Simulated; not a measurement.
Calculated with an electronic-structure code (gas phase, PBE0-D4/def2-TZVP geometries, no zero-point term in ΔE). CCSD(T)/CBS adds triple-zeta CCSD(T) − MP2 to the extrapolated MP2 energy (def2 sets, frozen cores). This one scheme is used for every species. DFT in def2-TZVPP. B3LYP here is the variant with VWN-RPA as its local correlation; programs differ in this. Open shells (•) are unrestricted, without spin–orbit coupling. One conformer a species, not always the lowest.

Consider the hydrogen abstraction from the Si–H bond: `CO[SiH2]OC` + `[CH3]`• → `CO[SiH]OC`• + CH₄.

```csv
level,ΔE (kcal/mol),difference from CCSD(T)/CBS
B3LYP-D4,-12.6,-1.9
ωB97X-V,-11.5,-0.8
ωB97M-V,-11.0,-0.3
PBE,-16.5,-5.8
PBE0,-13.9,-3.2
MP2/def2-TZVPP,-12.3,-1.6
SCS-MP2/def2-TZVPP,-10.7,0.0
CCSD/def2-TZVPP,-9.5,1.2
SCS-MP2/def2-QZVPP,-10.7,0.0
HF/CBS(def2),-4.2,6.5
CCSD(T)/CBS,-10.7,0
```

Largest T1 diagnostic among the species: 0.014.

In def2-TZVPP, CCSD(T) changes the Hartree–Fock value by −6.4 kcal/mol (the triples alone add −1.0 kcal/mol) and MP2 changes it by −8.2 kcal/mol. From PBE to PBE0 (25 % exact exchange), in def2-TZVPP and without D4, ΔE moves by +2.6 kcal/mol.

CCSD(T)/CBS has its own doubt, a few kJ/mol and more with outer-core shells, so smaller differences from it don't rank the levels.

Wall-clock times of runs on species here (4 to 13 atoms): B97M-V/def2-TZVPP single point (3 runs), 1 to 8.5 s each on 2 to 4 threads; MP2/def2-QZVPP single point (2 runs), 3.3 to 27 s each on 2 to 4 threads, plus one NVIDIA H100 GPU for one of the runs. They ran on AMD EPYC 7R13 or Intel Xeon Platinum 8259CL (where recorded). Some hosts and some GPUs were shared, and the program was a development build.
